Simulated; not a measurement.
Calculated with an electronic-structure code (gas phase, PBE0-D4/def2-TZVP geometries, no zero-point term in ΔE). CCSD(T)/CBS is the MP2 limit (def2-TZVPP, def2-QZVPP) plus CCSD(T) − MP2 in def2-TZVPP, frozen cores. Functionals use def2-TZVPP. B3LYP here is the variant with VWN-RPA as its local correlation; programs differ in this. HSE06 is defined as in plane-wave codes. For Ge outer-core shells are correlated without core-valence functions, which leaves a few kJ/mol of doubt a bond. Scalar relativity is left out up to krypton. Each species was taken in one conformer, which may not be the lowest.

`CS[Si](F)(F)Cl` + `S[S][GeH3]` → `F[Si](F)(Cl)[GeH3]` + `CSSS`  (formal exchange of groups at the Si–S bond)

```tsv
level	ΔE (kJ/mol)	difference from CCSD(T)/CBS
LDA (SPW92)	74.5	-24.8
PBE-D4	76.9	-22.4
revPBE-D4	79.5	-19.8
BLYP-D4	78.8	-20.5
B97M-V	99.5	0.2
PBE0-D4	90.9	-8.4
B3LYP-D4	89.7	-9.6
r2SCANh-D4	95.2	-4.1
HSE06-D4	90.6	-8.7
BHLYP-D4	104.1	4.8
CAM-B3LYP-D4	95.9	-3.4
ωB97X-V	100.5	1.2
ωB97M-V	101.2	1.9
B2PLYP	96.5	-2.8
PBE-QIDH	104.2	4.9
PBE	75.5	-23.8
BLYP	75.6	-23.7
r2SCAN	91.5	-7.8
PBE0	89.9	-9.4
B3LYP	87.4	-11.9
r2SCANh	95.0	-4.3
r2SCAN0	99.6	0.3
HSE06	89.6	-9.7
BHLYP	102.4	3.1
CAM-B3LYP	94.9	-4.4
LC-ωPBE	100.3	1.0
RPA@PBE/def2-TZVPP	103.2	3.9
HF/def2-SVP	132.2	32.9
MP2/def2-SVP	125.7	26.4
CCSD/def2-SVP	120.9	21.6
CCSD(T)/def2-SVP	118.2	18.9
HF/def2-TZVPP	120.2	20.9
MP2/def2-TZVPP	110.4	11.1
SCS-MP2/def2-TZVPP	109.9	10.6
CCSD/def2-TZVPP	107.9	8.6
CCSD(T)/def2-TZVPP	105.0	5.7
HF/def2-QZVPP	118.7	19.4
SCS-MP2/def2-QZVPP	107.1	7.8
HF/CBS(def2)	118.5	19.2
MP2/CBS(def2)	104.8	5.5
CCSD(T)/CBS	99.3	0
```

Largest T1 diagnostic among the species: 0.014.

From r2SCAN to r2SCAN0 (25 % exact exchange), in def2-TZVPP and without D4, ΔE moves by +8.1 kJ/mol. At CCSD(T), def2-SVP lies +18.9 kJ/mol from the extrapolated value and def2-TZVPP +5.7 kJ/mol. In def2-TZVPP, CCSD(T) changes the Hartree–Fock value by −15.2 kJ/mol (the triples alone add −2.9 kJ/mol) and MP2 changes it by −9.8 kJ/mol.

CCSD(T)/CBS has its own doubt, a few kJ/mol and more with outer-core shells, so smaller differences from it don't rank the levels.

Wall-clock times of runs on species here (7 to 9 atoms): revPBE-D4/def2-TZVPP single point (4 runs), 2.2 to 7 s each; LC-wPBE/def2-TZVPP single point (3 runs), 3.1 to 10 s each; CAM-B3LYP-D4/def2-TZVPP single point (4 runs), 4.4 to 12 s each; wB97X-V/def2-TZVPP single point (4 runs), 9 to 21 s each; MP2/def2-QZVPP single point (4 runs), 23 to 55 s each; CCSD(T)/def2-TZVPP single point (4 runs), 91 s to 4.4 min each. They ran on 2 to 4 threads of Arm Neoverse V1 or Intel Xeon at 2.5 GHz. The hosts were shared, so the times are rough. The program was a development build.
